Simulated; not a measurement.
Reactions of CH8N2SSi, SMILES `NC(S)N[SiH3]`.

Program: an electronic-structure code. Geometries: PBE0-D4/def2-TZVP. ΔE: electronic, gas phase. CBS: MP2 limit from def2 TZ/QZ plus the TZ coupled-cluster correction, frozen cores. This one scheme is used for every species, atoms too. For atomizations the MP2-based limit and the directly extrapolated one differ by several kJ/mol either way, and by 10 to 25 for some Ge, Se and Sn compounds, so smaller differences from it don't rank the levels. DFT in def2-TZVPP. Open shells (•) are unrestricted, without spin–orbit coupling. Spin–orbit coupling would lower the free atoms: a little for C, S, Si. Elements past krypton have def2 core potentials. For In outer-core shells are correlated without core-valence functions, so the limit isn't a true one: a few kJ/mol of doubt a bond, and 10 to 20 or more in all where bonds break to atoms. Each species was taken in one conformer, which may not be the lowest.

```tsv
reaction	PBE-D4 (eV)	CCSD(T)/CBS(def2) (eV)
`NC(S)N[SiH3]` + `C=C[Si](O)(O)O` → `C=C[Si](O)(O)O[SiH3]` + `NC(N)S`	-0.48	-0.56
`NC(S)N[SiH3]` + `OCO` → `OCO[SiH3]` + `NC(N)S`	-0.21	-0.26
`NC(S)N[SiH3]` + H₂O → `NC(O)N[SiH3]` + H₂S	0.08	0.08
`NC(S)N[SiH3]` + H–F → `NC(F)S` + `N[SiH3]`	0.08	0.19
`NC(S)N[SiH3]` + H₂ → `NCN[SiH3]` + H₂S	-0.44	-0.54
`NC(S)N[SiH3]` + CH₄ → `CC(S)N[SiH3]` + NH₃	-0.08	-0.16
`NC(S)N[SiH3]` + H₂ → `[SiH3]NCS` + NH₃	-0.59	-0.67
`NC(S)N[SiH3]` + `BO` → `BOC(N)S` + `N[SiH3]`	0.12	0.12
`NC(S)N[SiH3]` + `[OH][In]([OH])[OH]` → `[OH][In]([OH])[O][SiH3]` + `NC(N)S`	-0.42	-0.54
`NC(S)N[SiH3]` → C• + 8 H• + 2 N• + S• + Si•	45.70	44.92
```

Largest T1 diagnostic: 0.017, for `[OH][In]([OH])[OH]`.

Wall times of runs on species here (2 to 15 atoms): PBE-D4/def2-TZVPP single point (22 runs), 0.1 to 8.5 s each on 2 to 4 threads, plus one NVIDIA H100 GPU for one of the runs; PBE0-D4/def2-TZVP vibrational analysis (16 runs), 0.15 s to 4.6 min each on 2 to 4 threads. They ran on various AMD EPYC and Arm Neoverse processors (where recorded). Some hosts and some GPUs were shared with other jobs. The program was a development build.
